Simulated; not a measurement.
Consider the formal exchange of groups at the Si–C bond: `BC[SiH2]S[SiH3]` + CH₄ → `C[SiH2]S[SiH3]` + `BC`.

Calculated with an electronic-structure code (gas phase, PBE0-D4/def2-TZVP geometries, no zero-point term in ΔE). CCSD(T)/CBS adds triple-zeta CCSD(T) − MP2 to the extrapolated MP2 energy (def2 sets, frozen cores). This one scheme is used for every species. DFT in def2-TZVPP. B3LYP here is the variant with VWN-RPA as its local correlation; programs differ in this. One conformer a species, not always the lowest.

`BC[SiH2]S[SiH3]`:

```xyz
14

B     1.170    1.341    0.060
C     1.606   -0.106    0.414
Si    0.058   -0.738    1.264
S    -1.599    0.517    0.694
Si   -1.816   -0.184   -1.316
H     0.819    1.626   -1.049
H     1.209    2.205    0.888
H     2.403   -0.163    1.161
H     1.836   -0.744   -0.441
H    -0.237   -2.156    0.928
H     0.151   -0.572    2.735
H    -2.163    0.974   -2.173
H    -0.543   -0.796   -1.775
H    -2.893   -1.203   -1.390
```

CH₄:

Z-matrix (Å, degrees):
```
C
H 1 1.090
H 1 1.090 2 109.5
H 1 1.090 2 109.5 3 -120.0
H 1 1.090 2 109.5 3 120.0
```

`C[SiH2]S[SiH3]`:

```xyz
12

C    -1.379   -0.831   -1.791
Si   -0.171   -0.639   -0.386
S    -0.204    1.417    0.220
Si    1.242    1.302    1.784
H    -1.096   -0.195   -2.633
H    -2.387   -0.558   -1.474
H    -1.395   -1.869   -2.134
H     1.208   -1.008   -0.804
H    -0.544   -1.501    0.768
H     2.558    0.855    1.261
H     1.361    2.670    2.345
H     0.806    0.358    2.845
```

`BC`:

Z-matrix (Å, degrees):
```
C
B 1 1.548
H 1 1.091 2 115.2
H 1 1.105 2 103.3 3 -114.8
H 1 1.091 2 115.2 3 130.4
H 2 1.199 1 120.9 3 -157.0
H 2 1.199 1 120.9 3 26.7
```

Is it downhill or uphill in electronic energy at CCSD(T)/CBS, and by how much? (An estimate is asked.)

The program gave: Uphill: ΔE = +0.21 eV.

What do these levels give: B3LYP-D4, PBE, HF/def2-TZVPP, SCS-MP2/def2-TZVPP, CCSD(T)/def2-TZVPP, HF/def2-QZVPP? (Estimate.)

The calculation gave: B3LYP-D4 0.20, PBE 0.18, HF/def2-TZVPP -0.04, SCS-MP2/def2-TZVPP 0.19, CCSD(T)/def2-TZVPP 0.21, HF/def2-QZVPP -0.04 eV.

Largest T1 diagnostic among the species: 0.012.

The D4 term adds +0.13 eV with B3LYP and +0.07 eV with PBE0; it sums over pairs of atoms, weighted by their polarisabilities, and B3LYP, whose exchange is more repulsive, gets the larger term. In def2-TZVPP, CCSD(T) changes the Hartree–Fock value by +0.25 eV (the triples alone add +0.05 eV) and MP2 changes it by +0.28 eV.

Wall-clock times of runs on species here (5 to 14 atoms): PBE0-D4/def2-TZVPP single point (4 runs), 0.25 to 6 s each on 2 to 4 threads; B3LYP-D4/def2-TZVPP single point (4 runs), 0.4 to 10 s each on 2 to 4 threads; CCSD(T)/def2-QZVPP single point (2 runs), 4.8 to 6.5 s each on 2 threads, plus one NVIDIA H100 GPU for one of the runs; CCSD(T)/def2-TZVPP single point (4 runs), 0.55 s to 17 min each on 2 to 4 threads; MP2/def2-QZVPP single point (2 runs), 7.5 to 49 s each on 4 threads; PBE0-D4/def2-TZVP vibrational analysis (3 runs), 1.7 to 55 s each on 2 to 4 threads. They ran on AMD EPYC 9R45 or Arm Neoverse V1 (where recorded). Some hosts and some GPUs were shared, so the times are rough. The program was a development build.
